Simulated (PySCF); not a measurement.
Someone meant to run PBE0/6-31+G*, IEF-PCM(water) (PySCF) on H3BeN, singlet, at a GFN2-xTB geometry (such geometries of metal compounds can be far from the true shape).

Input for PySCF:
```python
from pyscf import gto, scf, dft, solvent

mol = gto.Mole()
mol.atom = '''
    Be   -0.561192   -0.099375   -0.782642
    H    -1.305768   -0.213691   -1.804344
    N     0.316299    0.053418    0.438647
    H     1.049440   -0.563343    0.750398
    H     0.286999    0.800603    1.113987
'''
mol.basis = '6-31+g*'
mol.charge = 0
mol.spin = 0
mol.verbose = 3
mol.build()

mf = dft.RKS(mol)
mf.xc = 'pbe0'
mf.PCM()
mf.kernel()
```

The log (banner, timings and long lists left out):

```
converged SCF energy = -71.2213039998946
```

Find the mistake and give the fix.

mf.PCM() returns a new object, which wasn't kept. The run ends without an error, but with the wrong result: -71.22130 Eh against -71.22936 Eh for the correct input (5.05 kcal/mol). Mend: mf = mf.PCM().
```diff
 mf.xc = 'pbe0'
-mf.PCM()
+mf = mf.PCM()
+mf.with_solvent.method = 'IEF-PCM'
+mf.with_solvent.eps = 78.3553
 mf.kernel()
```
